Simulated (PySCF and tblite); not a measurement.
C₄H₅F₂N, numbered as in [CH3:1][C@@H:2]([F:3])[C@H:4]([F:5])[C:6]#[N:7]. Free energies: PBE0-D3(BJ)/def2-SVP (IEF-PCM, cyclohexane) on GFN2-xTB structures plus GFN2-xTB thermal terms, symmetry and mirror images included. Conformers within 2.5 kcal/mol (GFN2-xTB free energy) were kept, 6 at most. GIAO shieldings: KT2/pcSseg-1 (IEF-PCM, cyclohexane). Couplings: B3LYP/6-31G* with pcJ-1 on H, F (gas phase; spin-dipole term only for pairs with B, N, F, Si or P). H–H couplings come out 0.1 to 0.9 Hz lower than with pcJ-1 on all atoms. Shifts are against TMS (¹H), TMS (¹³C) at the same level. Codes: tblite and PySCF.

Torsions listed: F3–C2–C4–F5.

Two conformers hold nearly all the population. I: -76°; δ(C2) = 98.05 ppm. II: -165°; δ(C2) = 92.87 ppm. The average over the ensemble at 298.15 K is 94.33 ppm.

(1) What populations and free-energy difference follow from a two-state model?

## Answers

(1) p(I) = (94.33 − 92.87)/(98.05 − 92.87) = 0.28, so K = p(II)/p(I) = 2.55 and G(II) − G(I) = −RT ln K = -0.55 kcal/mol. The weights computed directly are 28.2 % and 71.8 %.


Conformer gaps in def2-SVP on xTB geometries can be 2 kcal/mol too large for S=O, P=O and other polar bonds.

Cost: the calculation behind this (12 atoms in its input) took 2.1 min (wall time) on one thread of Arm Neoverse N1. The host was shared with other jobs.
